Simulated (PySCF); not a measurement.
Ionisation energy along the 5-electron series

Calculated with PySCF 2.14 and a two-component X2C-1e Hamiltonian (Gaussian nucleus, no Breit or QED terms), each ion in its own even-tempered basis scaled to its charge; GMP2 freezes nothing and drops the highest virtual spinors. Values in eV. NIST values: (m) measured, (s) semi-empirical, (t) theoretical.

```json
{"ion": "Sg¹⁰¹⁺", "configuration": "[He] 2s2 2p1", "GHF (spin-free)": "39240.9", "GMP2 (spin-free)": "39241.5", "GHF (screened spin-orbit)": "45746.5", "GMP2 (screened spin-orbit)": "45742.9", "NIST": "45700 ± 500 (t)"}
{"ion": "Hs¹⁰³⁺", "configuration": "[He] 2s2 2p1", "GHF (spin-free)": "40927.7", "GMP2 (spin-free)": "40928.3", "GHF (screened spin-orbit)": "48166.3", "GMP2 (screened spin-orbit)": "48162.6", "NIST": "48100 ± 500 (t)"}
```

Problem. Fill in the row of Bh¹⁰²⁺.

Solution. configuration: [He] 2s2 2p1; GHF (spin-free): 40078.7; GMP2 (spin-free): 40079.3; GHF (screened spin-orbit): 46941.3; GMP2 (screened spin-orbit): 46937.7; NIST: 46900 ± 500 (t).
